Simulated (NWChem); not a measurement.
```csv
,SMILES,formula,geometry optimised at
A,ClC(Br)Br,CHBr2Cl,PBE0/def2-SVP
B,c1cocn1,C3H3NO,PBE0/def2-SVP
C,[SiH3]I,SiH3I,PBE0/def2-SVP
D,C#C[SiH3],C2H4Si,PBE0/def2-SVP
```

Question: Rank by dipole moment, lowest first, as NWChem gives it at B3LYP/def2-SVP; def2 core potentials past Kr.

Answer: D (0.40 D), A (0.98 D), C (1.24 D), B (1.53 D)
